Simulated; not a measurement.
`C=[C](C)[GeH2][F]` + `BO` → `B[O][GeH2][F]` + propene  (ligand exchange at a Ge–C bond)

Isolated molecules relaxed with PBE0-D4/def2-TZVP; ΔE leaves out vibrations. CCSD(T)/CBS is the MP2 limit (def2-TZVPP, def2-QZVPP) plus CCSD(T) − MP2 in def2-TZVPP, frozen cores. This one scheme is used for every species. Functionals use def2-TZVPP. For Ge outer-core shells are correlated without core-valence functions, which leaves a few kJ/mol of doubt a bond. Scalar relativity is left out up to krypton. Each species was taken in one conformer, which may not be the lowest.

`C=[C](C)[GeH2][F]`:

Z-matrix (Å, degrees):
```
C
C 1 1.496
H 1 1.093 2 111.2
H 1 1.095 2 111.4 3 120.5
H 1 1.095 2 111.4 3 -120.5
Ge 2 1.939 1 118.2 3 179.7
C 2 1.329 1 123.6 3 -0.3
F 6 1.746 2 106.2 1 179.4
H 6 1.539 2 113.5 1 63.4
H 6 1.539 2 113.5 1 -64.6
H 7 1.088 2 121.1 1 0.1
H 7 1.085 2 121.9 1 -180.0
```

`BO`:

Cartesian coordinates in Å:
```
B -0.092 -0.080 0.403
O -0.352 0.173 -0.895
H -1.035 -0.226 1.124
H 1.041 -0.150 0.798
H 0.438 0.283 -1.430
```

`B[O][GeH2][F]`:

Z-matrix (Å, degrees):
```
Ge
O 1 1.778
F 1 1.730 2 105.1
H 1 1.530 2 110.2 3 115.4
H 1 1.526 2 107.2 3 -114.1
B 2 1.348 1 124.8 3 -93.4
H 6 1.199 2 117.8 1 177.6
H 6 1.206 2 120.5 1 -3.0
```

`C=CC`:

Cartesian coordinates in Å:
```
C -0.804 -0.348 -1.073
C 0.184 -0.472 -0.198
C 0.493 0.499 0.888
H -1.476 0.504 -1.051
H -0.977 -1.091 -1.843
H 0.833 -1.344 -0.261
H 0.440 0.019 1.871
H 1.510 0.892 0.787
H -0.202 1.341 0.881
```

```
 level  ΔE (kcal/mol)
PBE-D4           -8.6
   PBE           -9.4
```

(1) What does CCSD(T)/CBS give? (An estimate is asked.)

Largest T1 diagnostic among the species: 0.014.

## Answers

(1) The program gave: -10.1 kcal/mol. The listed levels differ from it by 1.5, 0.7 kcal/mol.

The D4 term adds +1.3 kcal/mol with B3LYP and +0.7 kcal/mol with PBE0; it sums over pairs of atoms, weighted by their polarisabilities, and B3LYP, whose exchange is more repulsive, gets the larger term. In def2-TZVPP, CCSD(T) changes the Hartree–Fock value by +5.0 kcal/mol (the triples alone add +0.6 kcal/mol) and MP2 changes it by +5.4 kcal/mol.

B3LYP here is the variant with VWN-RPA as its local correlation; programs differ in this.

CCSD(T)/CBS has its own doubt, a few kJ/mol and more with outer-core shells, so smaller differences from it don't rank the levels.

Wall times of runs on species here (5 to 12 atoms): PBE-D4/def2-TZVPP single point (4 runs), 0.75 to 3.1 s each on 2 to 4 threads; PBE0-D4/def2-TZVPP single point (4 runs), 0.65 to 3.7 s each on 2 to 4 threads; PBE0-D4/def2-TZVP relaxation (4 runs), 3.9 to 57 s each on 2 to 4 threads; CCSD(T)/def2-QZVPP single point, 37 s on 2 threads; PBE0-D4/def2-TZVP vibrational analysis (3 runs), 13 s to 2 min each on 2 threads; CCSD(T)/def2-TZVPP single point (4 runs), 2.5 s to 5.8 min each on 2 to 4 threads. The processor was Arm Neoverse V1 (where recorded). Some hosts were shared with other jobs. The program was a development build.
